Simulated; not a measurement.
`[OH][Sn]([F])([Cl])[Br]` → `[Cl][Sn][Br]` + `OF` at 298.15 K and 1 bar (stannylene formation by 1,1-elimination).

Program: an electronic-structure code. Geometries: PBE0-D4/def2-TZVP. ΔE: electronic, gas phase. CCSD(T)/CBS adds triple-zeta CCSD(T) − MP2 to the extrapolated MP2 energy (def2 sets, frozen cores). This one scheme is used for every species. def2 core potentials past Kr. For Br, Sn outer-core shells are correlated without core-valence functions, which leaves a few kJ/mol of doubt a bond. Scalar relativity is left out up to krypton. One conformer a species, not always the lowest.

```json
{"species": "`[OH][Sn]([F])([Cl])[Br]`", "CCSD(T)/CBS energy (Eh)": "-3422.83962", "H − E (kJ/mol)": "68.4", "S (J/(mol·K))": "401.8"}
{"species": "`[Cl][Sn][Br]`", "CCSD(T)/CBS energy (Eh)": "-3247.23683", "H − E (kJ/mol)": "18.2", "S (J/(mol·K))": "323.1"}
{"species": "`OF`", "CCSD(T)/CBS energy (Eh)": "-175.42775", "H − E (kJ/mol)": "47.4", "S (J/(mol·K))": "226.1"}
```

H − E and S are ideal-gas, rigid-rotor, harmonic terms from PBE0-D4/def2-TZVP, for one conformer and one mirror image of each species. 1 Eh = 2625.50 kJ/mol, R = 8.31446 J/(mol·K).

**Question.** By hand: ΔE, ΔH, ΔS and ΔG.

**Answer.** ΔE = (-3247.23683) + (-175.42775) − (-3422.83962) = 0.17504 Eh = 459.6 kJ/mol. Δ(H − E) = 18.2 + 47.4 − 68.4 = -2.8, so ΔH = 456.8 kJ/mol. ΔS = 323.1 + 226.1 − 401.8 = 147.4 J/(mol·K). ΔG = 456.8 − 298.15 × (147.4)/1000 = 412.9 kJ/mol.

**Question.** By hand: the equilibrium constant, and the temperature at which ΔG would vanish if ΔH and ΔS stayed fixed.

**Answer.** log₁₀ K = −ΔG/(RT ln 10) = -72.3. ΔG = 0 at ΔH/ΔS = 3099 K, far beyond where these terms or the molecules hold.

The number of gas molecules changes by +1, which sets the sign of ΔS. A doubt of 5 kJ/mol in ΔE shifts log₁₀ K by 0.9 here. Other conformers and mirror images would add mixing entropy, several J/(mol·K) or more a flexible species. Modes under 60 cm⁻¹, often nearly free rotors, make the harmonic entropy too high. These are equilibria of isolated gas molecules and say nothing of rates. Largest T1 diagnostic: 0.012 (customary marks: 0.02 for closed shells, 0.045 for open ones).

Wall times of runs on species here (3 to 6 atoms): PBE0-D4/def2-TZVP relaxation (3 runs), 2.3 s to 3.7 min each; PBE0-D4/def2-TZVP vibrational analysis (3 runs), 3.3 s to 2 min each. They ran on 2 to 4 threads of various AMD EPYC and Arm Neoverse processors. The hosts were shared with other jobs. The program was a development build.
